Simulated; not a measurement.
Species: U+. Configuration: [Xe] 4f14 5d10 5f3 6p6 7s2 7p2 (not the ground configuration). Calculated with a radial shooting solver on a logarithmic mesh with Libxc functionals: scalar-relativistic Kohn-Sham, PBEsol, spin-polarised, spherical densities, finite nucleus; open shells are filled with parallel spins first (spin-orbit coupling, left out, can overturn this in heavy ions); Fermi nuclear charge, rms radius 5.8571 fm.

Normalised radial functions P(r) = r R(r), r in bohr:

r	5f down	7s down
0.003176	0.0000	0.0528
0.003727	0.0000	0.0553
0.004373	0.0000	0.0570
0.005132	0.0000	0.0576
0.006022	0.0000	0.0567
0.007124	0.0000	0.0536
0.00836	0.0001	0.0483
0.009811	0.0001	0.0401
0.01151	0.0002	0.0288
0.01351	0.0004	0.0142
0.01586	0.0006	-0.0035
0.01861	0.0011	-0.0234
0.02183	0.0020	-0.0443
0.02562	0.0034	-0.0639
0.03007	0.0057	-0.0790
0.03529	0.0096	-0.0862
0.04141	0.0159	-0.0816
0.04859	0.0257	-0.0625
0.05702	0.0407	-0.0286
0.06692	0.0629	0.0169
0.07853	0.0946	0.0659
0.09216	0.1375	0.1056
0.1081	0.1926	0.1213
0.1269	0.2583	0.1013
0.1489	0.3297	0.0433
0.1748	0.3971	-0.0404
0.2051	0.4463	-0.1221
0.2407	0.4600	-0.1665
0.2824	0.4217	-0.1457
0.3315	0.3203	-0.0554
0.389	0.1550	0.0761
0.4565	-0.0625	0.1943
0.5357	-0.3078	0.2404
0.6286	-0.5479	0.1799
0.7377	-0.7478	0.0238
0.8657	-0.8796	-0.1708
1.016	-0.9300	-0.3231
1.202	-0.8992	-0.3618
1.41	-0.8068	-0.2543
1.655	-0.6740	-0.0300
1.942	-0.5228	0.2452
2.279	-0.3746	0.4894
2.674	-0.2469	0.6379
3.138	-0.1485	0.6637
3.683	-0.0804	0.5810
4.322	-0.0386	0.4353
5.072	-0.0162	0.2792
5.952	-0.0057	0.1517
6.985	-0.0017	0.0688
8.197	-0.0004	0.0255
9.619	-0.0001	0.0076
11.29	0.0000	0.0018
13.25	0.0000	0.0003

5f down (empty): eigenvalue -21.081 eV, 1 radial node at r = 0.437 bohr, <r> = 1.32 bohr, 90 % of the charge inside 2.08 bohr. 7s down: eigenvalue -13.043 eV, 6 radial nodes at r = 0.0154, 0.0633, 0.162, 0.356, 0.753, 1.69 bohr, <r> = 3.27 bohr, 90 % of the charge inside 4.64 bohr.

Run time: the calculation behind this took 0.3 s of wall time on one thread (processor not recorded).
